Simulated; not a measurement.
Program: an electronic-structure code. Geometries: PBE0-D4/def2-TZVP. ΔE: electronic, gas phase. CCSD(T)/CBS is the MP2 limit (def2-TZVPP, def2-QZVPP) plus CCSD(T) − MP2 in def2-TZVPP, frozen cores. One conformer a species, not always the lowest.

`CN[SiH](N)S` + `BOC(C)C` → `CN[SiH2]N` + `CC(C)OBS`  (redistribution)

```tsv
species	HF/CBS(def2) energy (Eh)
`CN[SiH](N)S`	-838.10311
`BOC(C)C`	-218.52593
`CN[SiH2]N`	-440.50448
`CC(C)OBS`	-616.12555
```

Task: Work out ΔE.

Result: ΔE = (-440.50448) + (-616.12555) − (-838.10311) − (-218.52593) = -0.00099 Eh = -2.6 kJ/mol. CCSD(T)/CBS gives +1.0 kJ/mol.

Largest T1 diagnostic among the species: 0.012.

The D4 term adds +4.8 kJ/mol with B3LYP and +2.5 kJ/mol with PBE0; it sums over pairs of atoms, weighted by their polarisabilities, and B3LYP, whose exchange is more repulsive, gets the larger term.

B3LYP here is the variant with VWN-RPA as its local correlation; programs differ in this.

Wall-clock times of runs on species here: CCSD(T)/def2-TZVPP single point (4 runs), 47 s to 4.1 min each. They ran on 2 to 4 threads of various AMD EPYC and Arm Neoverse processors (where recorded), plus one NVIDIA H100 GPU for one of the runs. Some shared hosts and GPUs; development build.
